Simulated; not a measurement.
Nudged elastic band run: H$_{8}$C$_{21}$F$_{4}$

The input (input.yaml):

```yaml
crystal:
  lattice:
    - [5.048742, 0.0, 0.0]
    - [0.0, 5.048742, 0.0]
    - [0.0, 0.0, 17.1647]
  atoms:
    - { symbol: H, position: [0.4277868, 0.0, 0.0582591] }
    - { symbol: H, position: [0.0722132, 0.0, 0.0582591] }
    - { symbol: H, position: [0.9277868, 0.0, 0.0582591] }
    - { symbol: H, position: [0.5722132, 0.0, 0.0582591] }
    - { symbol: H, position: [0.4277868, 0.5, 0.0582591] }
    - { symbol: H, position: [0.0722132, 0.5, 0.0582591] }
    - { symbol: H, position: [0.9277868, 0.5, 0.0582591] }
    - { symbol: H, position: [0.5722132, 0.5, 0.0582591] }
    - { symbol: C, position: [0.25, 0.0, 0.0952362] }
    - { symbol: C, position: [0.75, 0.0, 0.0952362] }
    - { symbol: C, position: [0.25, 0.5, 0.0952362] }
    - { symbol: C, position: [0.75, 0.5, 0.0952362] }
    - { symbol: C, position: [0.25, 0.25, 0.1472324] }
    - { symbol: C, position: [0.75, 0.25, 0.1472324] }
    - { symbol: C, position: [0.25, 0.75, 0.1472324] }
    - { symbol: C, position: [0.75, 0.75, 0.1472324] }
    - { symbol: C, position: [1.8e-05, 0.24997659, 0.19380363] }
    - { symbol: C, position: [0.49999686, 0.24995879, 0.19380107] }
    - { symbol: C, position: [1.718e-05, 0.75008185, 0.20499304] }
    - { symbol: C, position: [0.49999529, 0.7500633, 0.20499819] }
    - { symbol: C, position: [4.396e-05, 0.0168343, 0.25386108] }
    - { symbol: C, position: [0.4999956, 0.01677663, 0.25388952] }
    - { symbol: C, position: [4.683e-05, 0.48332184, 0.25388249] }
    - { symbol: C, position: [0.49997993, 0.48331773, 0.25388042] }
    - { symbol: C, position: [0.25002521, 0.11274148, 0.29374486] }
    - { symbol: C, position: [0.75001535, 0.11265199, 0.29376033] }
    - { symbol: C, position: [0.250026, 0.38724266, 0.29372174] }
    - { symbol: C, position: [0.75001128, 0.38719446, 0.29362747] }
    - { symbol: C, position: [0.84002698, 0.83819646, 0.49612352] }
    - { symbol: F, position: [0.59259016, 0.82227321, 0.46910616] }
    - { symbol: F, position: [1.00703234, 0.72768281, 0.44551511] }
    - { symbol: F, position: [0.90507757, 1.09216347, 0.5071392] }
    - { symbol: F, position: [0.85533861, 0.70949821, 0.56454582] }
basis:
  ecutwfc: 420.0
kpoints:
  mp_grid: { grid: [2, 2, 1] }
hamiltonian:
  xc: pbe
  dispersion: d3bj
  pseudopotentials: { kind: paw, paw: { folder: soft_1 } }
scf:
  occupations: { method: fermi_dirac, width: 0.02 }
  lower_state_search: "off"
neb:
  images: 5
  f_tol: 0.05
  initial_path: idpp
  max_iterations: 58
  constraints: [{ sites: [0, 1, 2, 3, 4, 5, 6, 7, 8, 9, 10, 11, 12, 13, 14, 15] }]
  final_atoms:
    - { symbol: H, position: [0.42778688, 0.0, 0.0582591] }
    - { symbol: H, position: [0.07221316, 0.0, 0.0582591] }
    - { symbol: H, position: [0.92778692, 0.0, 0.0582591] }
    - { symbol: H, position: [0.5722132, 0.0, 0.0582591] }
    - { symbol: H, position: [0.42778688, 0.50000004, 0.0582591] }
    - { symbol: H, position: [0.07221316, 0.50000004, 0.0582591] }
    - { symbol: H, position: [0.92778692, 0.50000004, 0.0582591] }
    - { symbol: H, position: [0.5722132, 0.50000004, 0.0582591] }
    - { symbol: C, position: [0.25000002, 0.0, 0.09523615] }
    - { symbol: C, position: [0.75000006, 0.0, 0.09523615] }
    - { symbol: C, position: [0.25000002, 0.50000004, 0.09523615] }
    - { symbol: C, position: [0.75000006, 0.50000004, 0.09523615] }
    - { symbol: C, position: [0.25000002, 0.25000002, 0.1472324] }
    - { symbol: C, position: [0.75000006, 0.25000002, 0.1472324] }
    - { symbol: C, position: [0.25000002, 0.75000006, 0.1472324] }
    - { symbol: C, position: [0.75000006, 0.75000006, 0.1472324] }
    - { symbol: C, position: [-0.00036786, 0.24942476, 0.19549273] }
    - { symbol: C, position: [0.50033969, 0.2500502, 0.19557661] }
    - { symbol: C, position: [-0.00039004, 0.75021621, 0.20299153] }
    - { symbol: C, position: [0.50036696, 0.75064658, 0.20303479] }
    - { symbol: C, position: [-0.00125397, 0.01414441, 0.25270111] }
    - { symbol: C, position: [0.50044927, 0.01481391, 0.2524972] }
    - { symbol: C, position: [0.0006451, 0.48617292, 0.2505593] }
    - { symbol: C, position: [0.50035535, 0.48702727, 0.25096981] }
    - { symbol: C, position: [0.24947941, 0.0883645, 0.29860673] }
    - { symbol: C, position: [0.74890671, 0.09582725, 0.30004173] }
    - { symbol: C, position: [0.25033339, 0.41245399, 0.29711018] }
    - { symbol: C, position: [0.75131107, 0.41135073, 0.29946572] }
    - { symbol: C, position: [0.7626548, 0.57562825, 0.37089446] }
    - { symbol: F, position: [1.24805804, 1.0015864, 0.37365604] }
    - { symbol: F, position: [1.24956872, 0.50307356, 0.37240267] }
    - { symbol: F, position: [0.74358205, 1.04446904, 0.37787818] }
    - { symbol: F, position: [0.74645359, 0.45744013, 0.43853551] }
  order_check: true
```

Run as:

```bash
$ dft run input.yaml --threads 1 --pin off --max-ram 3072MiB --backend cpu --events-out ev --progress --plain --runs-dir out
```

Output, in part (warnings, iteration lines):

```
NEB end point (image 6): max|allowed force component| = 2.183e-2 eV/Å (the criterion of neb.relax_end_points is 1.000e-2)
NEB iter   1: max|band force component| = 7.605e0 eV/Å  barrier→ = 10.5096 eV  barrier← = 11.1590 eV  Δτ_max = 0.2000 Å  (108 SCF iters)
NEB iter   2: max|band force component| = 3.482e0 eV/Å  barrier→ = 9.0671 eV  barrier← = 9.7166 eV  Δτ_max = 0.2000 Å  (62 SCF iters)
NEB iter   3: max|band force component| = 3.399e0 eV/Å  barrier→ = 8.7001 eV  barrier← = 9.3496 eV  Δτ_max = 0.1051 Å  (56 SCF iters)
NEB iter   4: max|band force component| = 3.052e0 eV/Å  barrier→ = 8.3492 eV  barrier← = 8.9987 eV  Δτ_max = 0.1064 Å  (56 SCF iters)
NEB iter   5: max|band force component| = 2.593e0 eV/Å  barrier→ = 7.6610 eV  barrier← = 8.3104 eV  Δτ_max = 0.1059 Å  (50 SCF iters)
NEB iter   6: max|band force component| = 2.953e0 eV/Å  barrier→ = 6.8416 eV  barrier← = 7.4910 eV  Δτ_max = 0.1065 Å  (48 SCF iters)
NEB iter   7: max|band force component| = 3.348e0 eV/Å  barrier→ = 5.8888 eV  barrier← = 6.5382 eV  Δτ_max = 0.2000 Å  (49 SCF iters)
NEB iter   8: max|band force component| = 4.113e0 eV/Å  barrier→ = 3.8688 eV  barrier← = 4.5182 eV  Δτ_max = 0.2000 Å  (45 SCF iters)
[... lines left out ...]
Error: NEB band did not converge after 58 iterations: max|band force component| = 2.16e-1 eV/Å (threshold 5.0e-2); raise `neb.max_iterations` in a new run, which can start from the last band evaluated (`neb.initial_path`, with `crystal.atoms` and `neb.final_atoms` set to its first and last images), …
```

The run ended unconverged. The band didn't meet its force threshold, so its energies are provisional: the largest band force was still 0.22 eV/Å, and over the last iterations the top moved between 2.09 and 2.11 eV. Neighbouring images lie up to 3.8 Å apart, so the band is torn or far too coarse. Limits of this set-up: coarse k mesh, thin slab, slab without dipole correction.

Final band (atoms are numbered from 1 in the order of the input):

| image | path coordinate (Å) | energy (eV) | C29–F30 (Å) | C29–F31 (Å) | C29–F32 (Å) |
| --- | --- | --- | --- | --- | --- |
| 0 | 0.00 | 0.00 | 1.33 | 1.33 | 1.34 |
| 1 | 3.84 | 0.00 | 1.33 | 1.34 | 1.34 |
| 2 | 7.67 | 0.01 | 1.34 | 1.34 | 1.33 |
| 3 | 11.51 | 0.03 | 1.34 | 1.33 | 1.34 |
| 4 | 15.34 | 0.11 | 3.71 | 3.11 | 1.32 |
| 5 | 19.17 | 2.09 | 4.13 | 3.58 | 3.34 |
| 6 | 21.95 | -0.65 | 3.26 | 2.49 | 2.37 |

The run took 27 min on 1 thread of Intel(R) Xeon(R) 6975P-C (Granite Rapids), on a shared host, peak memory 1.1 GiB.
